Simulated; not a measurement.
No70+, 32 electrons, occupied as [Ar] 3d10 4s2 4p2. Calculated with a radial shooting solver on a logarithmic mesh with Libxc functionals: scalar-relativistic Kohn-Sham, LDA (Slater exchange, VWN5 correlation), spin-polarised, spherical densities, finite nucleus; open shells are filled with parallel spins first (spin-orbit coupling, left out, can overturn this in heavy ions); Fermi nuclear charge, rms radius 5.9 fm (estimated from 0.836 A^(1/3) + 0.57 fm). Some entries of the table are withheld. Estimate them.

orbital,occ.,eigenvalue (eV),<1/r> (bohr^-1),r(max) (bohr)
1s up,1,-154549.4,149.7,0.006640
1s down,1,-154545.5,149.7,0.006640
2s up,1,-33844.74,35.43,0.04084
2s down,1,-33842.31,35.43,0.04084
2p up,3,-27906.57,27.68,0.03608
2p down,3,-27903.42,27.68,0.03608
3s up,1,-12029.35,13.13,0.1156
3s down,1,-12025.90,13.13,0.1156
3p up,3,-10394.01,11.00,(1)
3p down,3,-10390.10,11.01,(2)
3d up,5,-9251.027,(3),0.09861
3d down,5,-9247.506,(4),0.09861
4s up,1,-5926.126,6.405,0.2435
4s down,1,-5910.968,6.412,0.2433
4p up,2,-5313.443,5.615,0.2593
4p down,0,-5297.841,5.618,0.2591

Answer. 
(1) 3p up r(max) (bohr): 0.1206
(2) 3p down r(max) (bohr): 0.1206
(3) 3d up <1/r> (bohr^-1): 10.07
(4) 3d down <1/r> (bohr^-1): 10.07

The run behind this took 0.16 s (wall time) on one thread (processor not recorded).
